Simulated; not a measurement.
Results of a calculation; reference values are marked as such.
Valence configurations of At3+. Code: a radial shooting solver on a logarithmic mesh with Libxc functionals. Model: Dirac Kohn-Sham, PBE, spin-unpolarised, spherical densities, finite nucleus; open shells fill j = l - 1/2 first; Fermi nuclear charge, rms radius 5.5391 fm. Energies are relative to [Hg] 6p2; eigenvalues in eV.

| valence | E (eV) | e(4f5/2) | e(4f7/2) | e(5d3/2) | e(5d5/2) | e(6p1/2) |
|---|---|---|---|---|---|---|
| [Hg] 6p2 | 0.000 | -226.63 | -220.13 | -70.749 | -66.798 | -34.741 |
| [Xe] 4f13 5d10 6s2 6p3 | 199.68 | -249.29 | -242.63 | -78.761 | -74.458 | -37.293 |
| [Xe] 4f14 5d10 6s1 6p3 | 15.957 | -228.66 | -222.17 | -72.593 | -68.618 | -35.784 |
| [Xe] 4f13 5d9.5 6s2 6p3.5 | 221.00 | -253.04 | -246.37 | -81.527 | -77.150 | -38.379 |
| [Xe] 4f14 5d10 6s1.5 6p2.5 | 7.944 | -227.65 | -221.16 | -71.677 | -67.715 | -35.267 |
| [Xe] 4f14 5d10 6p4 | 32.185 | -230.66 | -224.16 | -74.389 | -70.388 | -36.788 |
| [Xe] 4f13 5d10 6p5 | 234.07 | -253.23 | -246.57 | -82.306 | -77.955 | -39.251 |
| [Xe] 4f14 5d9 6s2 6p3 | 37.940 | -233.98 | -227.47 | -76.218 | -72.122 | -36.955 |

NIST lists [Hg] 6p2 as the ground configuration; this level of theory agrees among the configurations tried. The energies are those of spherical spin-averaged densities, not of single terms.

Run times: 8 timed runs behind this took 0.17 to 0.19 s of wall time each (median 0.18 s), on one thread (processor not recorded).
